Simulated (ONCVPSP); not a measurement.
Scattering properties, ONCV potential for B

B (Z = 5), optimised norm-conserving Vanderbilt (ONCV), made with ONCVPSP 4.0.1 (PBE, scalar-relativistic). Core [He], reference 2s2 2p1. Waves: 2s: rc 1.05 bohr, ncon 4, nbas 7, qcut 5.8 1/bohr, 2 projectors, debl 3.7 Ha; 2p: rc 1.90 bohr, ncon 4, nbas 9, qcut 5 1/bohr, 2 projectors, debl 3.2 Ha. Local part: polynomial inside 0.80 bohr (lpopt 5, dvloc0 -1 Ha). Core correction: none.

The phase is arctan(r·R′/R) of the radial function R(r), unwrapped; energies in Ha, scanned from -2 to 5 Ha. A pole is an energy at which the radial function vanishes at the test radius. The pseudo phase is shifted by a multiple of π to meet the all-electron one at the reference energy, and phase errors are pseudo minus all-electron; the curves can meet again beyond the range given. Levels narrower than the energy grid can be missing from the lists of poles.

| channel | radius (bohr) | reference energy (Ha) | poles, all-electron | poles, pseudo | unbroken range about the reference energy with phases within 0.05 rad | phase error 1 Ha above the reference energy (rad) |
| --- | --- | --- | --- | --- | --- | --- |
| s | 1.06 | -0.35 | none | none | the whole range | -0.001 |
| p | 1.92 | -0.13 | 0.69 | 0.70 | the whole range | +0.005 |

Phases in the s channel:

```
E (Ha)  all-electron  pseudo
 -1.98         0.712   0.705
 -1.80         0.655   0.648
 -1.62         0.590   0.585
 -1.44         0.518   0.514
 -1.26         0.438   0.435
 -1.08         0.349   0.347
 -0.90         0.252   0.250
 -0.72         0.146   0.145
 -0.54         0.034   0.034
 -0.36        -0.083  -0.083
 -0.18        -0.200  -0.200
  0.00        -0.316  -0.316
  0.18        -0.427  -0.428
  0.36        -0.532  -0.533
  0.54        -0.629  -0.630
  0.72        -0.717  -0.718
  0.90        -0.796  -0.797
  1.08        -0.867  -0.868
  1.26        -0.930  -0.932
  1.44        -0.987  -0.988
  1.62        -1.037  -1.039
  1.80        -1.083  -1.084
  1.98        -1.123  -1.125
  2.16        -1.160  -1.161
  2.34        -1.194  -1.194
  2.52        -1.224  -1.224
  2.70        -1.251  -1.252
  2.88        -1.276  -1.277
  3.06        -1.300  -1.300
  3.24        -1.321  -1.321
  3.42        -1.341  -1.341
  3.60        -1.359  -1.359
  3.78        -1.377  -1.377
  3.96        -1.393  -1.393
  4.14        -1.408  -1.409
  4.32        -1.422  -1.423
  4.50        -1.436  -1.438
  4.68        -1.449  -1.451
  4.86        -1.461  -1.464
```

The ONCVPSP run behind this needed 2.8 s (wall time) on one thread (processor not recorded).
